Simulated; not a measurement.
Rn2+, configuration [Hg] 6p4.

All-electron calculation, scalar-relativistic Kohn-Sham, PBE, spin-unpolarised, spherical densities, finite nucleus; Fermi nuclear charge, rms radius 5.6915 fm. Program: a radial shooting solver on a logarithmic mesh with Libxc functionals.

Energy parts (Ry):
| part | energy |
|---|---|
| total | -47092.4060 |
| kinetic | 53961.1844 |
| electron-nucleus | -117994.8630 |
| Hartree | 17778.8640 |
| exchange-correlation | -837.5915 |

Orbitals (lengths in bohr, moments of r in powers of bohr; <r^-3> diverges for s and p1/2):
orbital  occ.  eigenvalue (Ry)  <r^-3>      <r>   <1/r>
1s          2        -7244.913       -  0.01504   109.2
2s          2        -1320.628       -  0.06326   25.70
2p          6        -1120.562   35840  0.05800   22.18
3s          2        -325.0123       -   0.1632   9.515
3p          6        -268.4083    8469   0.1660   8.506
3d         10        -214.0436   995.1   0.1506   7.949
4s          2        -78.59987       -   0.3567   4.123
4p          6        -60.05742    2141   0.3816   3.680
4d         10        -39.64554   225.4   0.3987   3.318
4f         14        -17.39920   47.99   0.4071   2.951
5s          2        -16.27018       -   0.7689   1.790
5p          6        -10.85650   445.9   0.8703   1.544
5d         10         -4.85685   34.65    1.073   1.224
6s          2         -2.97665       -    1.807  0.7167
6p          4         -1.83443   59.18    2.245  0.5662

The highest occupied level is 6p at -24.959 eV. For comparison, the ionisation energy in NIST's Atomic Spectra Database is 29 eV (semi-empirical). In exact Kohn-Sham theory the highest level is minus the ionisation energy, but local and semilocal functionals leave it too shallow, through self-interaction and a potential that decays too fast; potentials with the right tail come closer. The density falls to 0.001 e/bohr^3 at r = 4.01 bohr. The electron density at the nucleus is 4.094e+06 e/bohr^3 (large components only).

Beside tabulated values, note that spin-unpolarised runs miss the spin-polarisation part of the exchange energy of open shells, and scalar-relativistic runs lack spin-orbit coupling.

The run behind this took 0.15 s (wall time) on one thread (processor not recorded).
